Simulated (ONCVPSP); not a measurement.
**Logarithmic derivatives: Cd, ONCV**

cadmium, optimised norm-conserving Vanderbilt (ONCV), made with ONCVPSP 4.0.1 (PBE, fully relativistic). Core [Ar] 3d10, reference 4s2 4p6 4d10 5s1 5p1. Waves: 4s+5s: rc 1.65 bohr, ncon 4, nbas 7, qcut 5.6 1/bohr, 2 projectors; 4p+5p: rc 1.50 bohr, ncon 5, nbas 8, qcut 8.3 1/bohr, 2 projectors; 4d: rc 1.80 bohr, ncon 3, nbas 8, qcut 10.3 1/bohr, 2 projectors, debl 1 Ha. Local part: polynomial inside 1.00 bohr (lpopt 5, dvloc0 6 Ha). Core correction: Teter function, fcfact 3, rcfact 1.2.

Open shells are filled in proportion to 2j + 1.

The phase is arctan(r·R′/R) of the radial function R(r), unwrapped; energies in Ha, scanned from -5 to 5 Ha. A pole is an energy at which the radial function vanishes at the test radius. The pseudo phase is shifted by a multiple of π to meet the all-electron one at the reference energy, and phase errors are pseudo minus all-electron; the curves can meet again beyond the range given. Levels narrower than the energy grid can be missing from the lists of poles.

| channel | radius (bohr) | reference energy (Ha) | poles, all-electron | poles, pseudo | unbroken range about the reference energy with phases within 0.05 rad | phase error 1 Ha above the reference energy (rad) |
| --- | --- | --- | --- | --- | --- | --- |
| s | 1.68 | -0.25 | -3.77 | -3.77, 4.56 | the whole range | -0.002 |
| p3/2 | 1.52 | -0.07 | -1.83 | -1.83 | the whole range | -0.000 |
| p1/2 | 1.52 | -0.08 | -2.13 | -2.13 | the whole range | -0.000 |
| d5/2 | 1.83 | -0.49 | 0.01 | 0.01 | the whole range | -0.000 |
| d3/2 | 1.83 | -0.52 | -0.04 | -0.04 | the whole range | -0.000 |

Phases in the p3/2 channel:

| E (Ha) | all-electron | pseudo |
| --- | --- | --- |
| -4.96 | 1.189 | 1.189 |
| -4.72 | 1.157 | 1.157 |
| -4.48 | 1.116 | 1.116 |
| -4.24 | 1.061 | 1.060 |
| -4.00 | 0.981 | 0.981 |
| -3.76 | 0.856 | 0.856 |
| -3.52 | 0.639 | 0.639 |
| -3.28 | 0.231 | 0.231 |
| -3.04 | -0.405 | -0.405 |
| -2.80 | -0.939 | -0.939 |
| -2.56 | -1.232 | -1.232 |
| -2.32 | -1.395 | -1.395 |
| -2.08 | -1.497 | -1.497 |
| -1.84 | -1.569 | -1.569 |
| -1.60 | -1.623 | -1.623 |
| -1.36 | -1.667 | -1.667 |
| -1.12 | -1.706 | -1.706 |
| -0.88 | -1.742 | -1.742 |
| -0.64 | -1.776 | -1.776 |
| -0.40 | -1.811 | -1.811 |
| -0.16 | -1.847 | -1.847 |
| 0.08 | -1.887 | -1.887 |
| 0.32 | -1.932 | -1.932 |
| 0.56 | -1.984 | -1.984 |
| 0.80 | -2.046 | -2.046 |
| 1.04 | -2.124 | -2.124 |
| 1.28 | -2.223 | -2.223 |
| 1.52 | -2.353 | -2.353 |
| 1.76 | -2.527 | -2.527 |
| 2.00 | -2.757 | -2.758 |
| 2.24 | -3.042 | -3.044 |
| 2.48 | -3.349 | -3.351 |
| 2.72 | -3.628 | -3.631 |
| 2.96 | -3.852 | -3.854 |
| 3.20 | -4.019 | -4.021 |
| 3.44 | -4.143 | -4.146 |
| 3.68 | -4.237 | -4.239 |
| 3.92 | -4.309 | -4.311 |
| 4.16 | -4.367 | -4.369 |
| 4.40 | -4.413 | -4.415 |
| 4.64 | -4.451 | -4.453 |
| 4.88 | -4.483 | -4.485 |

Cost: the ONCVPSP run behind this took 8.4 s of wall time on one thread (processor not recorded).
